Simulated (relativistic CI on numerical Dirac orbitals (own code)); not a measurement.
Method of calculation: Dirac-Coulomb-Breit CI, orbitals from a KLI potential per configuration, model QED, unscaled Slater integrals (own radial code, finite nucleus).

The strongest absorption lines from the ground level of an ion, among the configurations computed and to levels below about 422 eV (vacuum wavelength in nm, gf): 4.3197 (1.4e-05), 4.5057 (0.17), 4.5643 (0.89), 4.6522 (0.005), 5.0492 (0.00072), 12.015 (1.9), 23.558 (0.24).

Which ion is it?
A. Th XXIX
B. Rn XXIII
C. Rn XXVII
D. Rn XXV

D. Rn XXV has 62 electrons and the ground level 4f14.5s2 1S_0; the strongest line goes to 4f14.5s.5p 1P°_1. The pattern of lines fixes the number of electrons, and along that sequence the line energies rise steadily with the charge (about as its square where n changes within one kind of shell, about linearly where n is kept but much faster in heavy ions where fine structure, which grows about as Z⁴, sets the gap, and irregularly where shells cross), which fixes Z. Configurations outside the model, such as inner-shell arrays, can give stronger lines. At this charge energies of transitions that change n are usually good to better than 1 %, and those within a shell (Δn = 0) to a few per cent.

LS names give the leading component of a level, which can be under half, so a name can repeat, a term be missing and a line seem to break the LS rules.

Run time: the calculation behind this took 2.5 s (wall time) on one thread of Arm Neoverse V2. The host was shared with other jobs, which can slow a run.
